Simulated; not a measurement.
Rn3.8+, 82.2 electrons, occupied as [Xe] 4f14 5d10 6s(up 1, down 0.2) 6p3 (fractional occupations, a model configuration). All-electron calculation, non-relativistic Kohn-Sham, LDA (Slater exchange, Perdew-Wang correlation), spin-polarised, spherical densities, point nucleus; open shells are filled with parallel spins first (spin-orbit coupling, left out, can overturn this in heavy ions); relativity is left out, which matters for an element this heavy. Program: a radial shooting solver on a logarithmic mesh with Libxc functionals.

Unscreened Slater integrals over Kohn-Sham orbitals (eV). They are taken over the spin-up orbitals.

\begin{tabular}{lr}
integral & value \\ \hline
F0(6p,6p) & 11.421 \\
F2(6p,6p) & 6.3369 \\
F0(6p,6s) & 11.980 \\
G1(6p,6s) & 8.2505 \\
F0(6p,5d) & 13.861 \\
F2(6p,5d) & 4.5834 \\
G1(6p,5d) & 1.3853 \\
G3(6p,5d) & 1.3324 \\
F0(6p,5p) & 14.141 \\
F2(6p,5p) & 3.9741 \\
G0(6p,5p) & 0.70875 \\
G2(6p,5p) & 0.97784 \\
F0(6s,6s) & 12.668 \\
F0(6s,5d) & 15.121 \\
G2(6s,5d) & 2.0037 \\
F0(6s,5p) & 15.473 \\
G1(6s,5p) & 1.1508 \\
F0(5d,5d) & 23.165 \\
F2(5d,5d) & 12.268 \\
F4(5d,5d) & 8.2995 \\
F0(5d,5p) & 24.808 \\
F2(5d,5p) & 13.038 \\
G1(5d,5p) & 16.448 \\
G3(5d,5p) & 10.331 \\
F0(5p,5p) & 26.920 \\
F2(5p,5p) & 14.558 \\
\end{tabular}

Derived for the open shells (J is the average intra-shell exchange parameter used in DFT+U). 6p: J = F2/5 = 1.267 eV.

Run time: the run behind this took 0.22 s (wall time) on one thread (processor not recorded).
